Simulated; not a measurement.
Reactions of C2H6O2Si (`O=CC[SiH2]O`).

Gas-phase electronic energies from the program, PBE0-D4/def2-TZVP geometries. CBS: MP2 limit from def2 TZ/QZ plus the TZ coupled-cluster correction, frozen cores. This one scheme is used for every species. For Ge outer-core shells are correlated without core-valence functions, which leaves a few kJ/mol of doubt a bond. Scalar relativity is left out up to krypton. One conformer a species, not always the lowest.

Task: Order these by ΔE at CCSD(T)/CBS, lowest first. (Estimate.)
A. `O=CC[SiH2]O` + GeH₄ → `O[SiH2][CH2][GeH3]` + `C=O`
B. `O=CC[SiH2]O` + `OCF` → `O[SiH2]OCF` + `CC=O`
C. `O=CC[SiH2]O` + H₂ → `CC=O` + `O[SiH3]`
D. `O=CC[SiH2]O` + `N[SiH2][SiH3]` → `O[SiH2]N[SiH2][SiH3]` + `CC=O`
E. `O=CC[SiH2]O` + `FC(F)[SiH3]` → `O=CC(F)(F)[SiH3]` + `C[SiH2]O`
F. `O=CC[SiH2]O` + H₂S → `O[SiH2]S` + `CC=O`
G. `O=CC[SiH2]O` + NH₃ → `NC[SiH2]O` + `C=O`
H. `O=CC[SiH2]O` + `[OH][AlH2]` → `O[SiH2][O][AlH2]` + `CC=O`

Result: H (-122.2 kJ/mol), B (-93.3 kJ/mol), D (-69.1 kJ/mol), F (-57.4 kJ/mol), C (-5.4 kJ/mol), A (+7.8 kJ/mol), E (+17.6 kJ/mol), G (+94.3 kJ/mol).

Largest T1 diagnostic: 0.015, for `C=O`.

Wall times of runs on species here: PBE0-D4/def2-TZVP vibrational analysis (15 runs), 0.15 s to 4.9 min each. They ran on 2 to 4 threads of various AMD EPYC and Arm Neoverse processors (where recorded). Some shared hosts; development build.
